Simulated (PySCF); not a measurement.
## ¹⁷O chemical shifts

All values are calculated (PySCF 2.14): coordinates at the GFN2-xTB level, shieldings: GIAO PBE0/pcSseg-1. Isolated molecule, one computed conformer, non-relativistic, fast rotation and ring inversion assumed for equivalent nuclei.

Shieldings were converted by a linear fit to measured shifts: ¹⁷O: δ = 266.70 − 0.911σ (rms 10.7 ppm, 155 shifts, 12.2 ppm with the 3 outliers that the fit left out vs liquid water, solution or neat liquid). Occasional misses reach two or three times the rms, and more in compound classes unlike the fitted ones.

(1) Give the ¹⁷O shifts of `C=C[C@@H]1C[P@@](=O)(C=C)[C@@H]1C`, `C#C[P@]1(=O)CC[C@@H](C)CC1`, `C#C[P@](=O)(C(=C)C)C(C)C`, `C#CC[P@@]1(=O)CCC[C@H]1C`, `O=C1CCP(C2CC2)CC1`.

(2) Match the shifts 584.7, 291.4, 244.9, 50.7 ppm to `CC1=C[P@@]1(=O)C1CCCC1`, `C=CCP1CCC(=O)CC1`, `Cc1oc(C(C)(C)C)cp1`, `C=[P@](C)(CC)c1ccco1`.

## Answers

(1) 
| compound | environment | δ (ppm) |
| --- | --- | --- |
| C=C[C@@H]1C[P@@](=O)(C=C)[C@@H]1C | P=O oxygen | 56.4 |
| C#C[P@]1(=O)CC[C@@H](C)CC1 | P=O oxygen | 40.0 |
| C#C[P@](=O)(C(=C)C)C(C)C | P=O oxygen | 21.0 |
| C#CC[P@@]1(=O)CCC[C@H]1C | P=O oxygen | 72.8 |
| O=C1CCP(C2CC2)CC1 | ketone oxygen | 584.9 |

(2) 584.7: C=CCP1CCC(=O)CC1 (ketone oxygen); 291.4: Cc1oc(C(C)(C)C)cp1 (aromatic ring oxygen); 244.9: C=[P@](C)(CC)c1ccco1 (aromatic ring oxygen); 50.7: CC1=C[P@@]1(=O)C1CCCC1 (P=O oxygen).

Timing: 9 timed runs behind this (PBE0/pcSseg-1 NMR shielding; inputs of 23 atoms) took 47 s to 2.9 min of wall time each (median 2.4 min), on one thread of various Arm Neoverse processors (where recorded). Some hosts were shared, so the times are rough.
